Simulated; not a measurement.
The cluster Si₄C₆. Total charge 0; singlet. Geometry PBE-D4/def2-SVP; atoms count from 1.

```xyz
10

Si    0.4560    1.0838   -2.2764
Si   -0.9297    2.1237    0.2159
Si   -1.7186    0.0691    1.5872
Si   -0.0050   -2.0152    1.5964
C     1.1909   -0.6549    1.2804
C     1.6725   -0.1479    0.1458
C    -1.0783    0.8914   -1.1610
C     1.1940   -0.3320   -1.1300
C    -0.9918   -0.0720   -0.1130
C     0.2100   -0.9460   -0.1453
```

The restricted singlet is unstable towards broken spin symmetry in Hartree–Fock (as tested in another run); at PBE0-D4/def2-TZVP this wasn't settled. Another isomer (singlet) lies 2.29 eV lower at PBE0-D4/def2-TZVP; other spin states weren't run for this one.

Estimate the Mulliken populations from the PBE0/def2-TZVP orbitals of the program.


```json
{"atom": "Si1", "charge (e)": "0.13"}
{"atom": "Si2", "charge (e)": "0.08"}
{"atom": "Si3", "charge (e)": "0.07"}
{"atom": "Si4", "charge (e)": "0.15"}
{"atom": "C5", "charge (e)": "-0.18"}
{"atom": "C6", "charge (e)": "0.01"}
{"atom": "C7", "charge (e)": "-0.25"}
{"atom": "C8", "charge (e)": "-0.11"}
{"atom": "C9", "charge (e)": "-0.03"}
{"atom": "C10", "charge (e)": "0.13"}
```
Mulliken values and Mayer orders depend strongly on the basis.

And the Mayer bond orders between bonded heavy atoms (over 0.3)?

Si1–C7 1.06 (1.91 Å); Si1–C8 0.88 (1.97 Å); Si2–Si3 0.64 (2.59 Å); Si2–C7 1.25 (1.85 Å); Si2–C9 0.40 (2.22 Å); Si3–Si4 0.56 (2.70 Å); Si3–C9 1.13 (1.85 Å); Si4–C5 1.11 (1.84 Å); Si4–C10 0.66 (2.05 Å); C5–C6 1.60 (1.33 Å); C5–C10 0.40 (1.75 Å); C6–C8 1.44 (1.37 Å); C6–C10 0.42 (1.69 Å); C7–C9 1.16 (1.43 Å); C8–C10 0.92 (1.52 Å); C9–C10 1.02 (1.49 Å).
